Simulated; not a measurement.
Input:

Input:
```yaml
crystal:
  periodic: [false, false, false]
  atoms:
    - {symbol: Au, position_ang: [-0.00000000, -0.00000000, -0.38970877]}
    - {symbol: O, position_ang: [0.00000000, 0.00000000, 2.67694241]}
    - {symbol: C, position_ang: [0.00000000, 0.00000000, 1.56190893]}
basis:
  gaussian:
    orbitals: def2-TZVPD
hamiltonian:
  xc: {name: r2SCAN}
total_charge: 1
magnetization: {spin_polarized: true, initial_magnetization: 2}
```

### Question
Which total energy does the run end on?

### Answer
-248.68499 Eh (r2SCAN/def2-TZVPD, with the def2 core potential on Au). This is the triplet of linear AuCO⁺ (⟨S²⟩ = 2.007) at the given geometry, an excited spin state: the ground state is a closed-shell singlet. The basis has 120 functions.
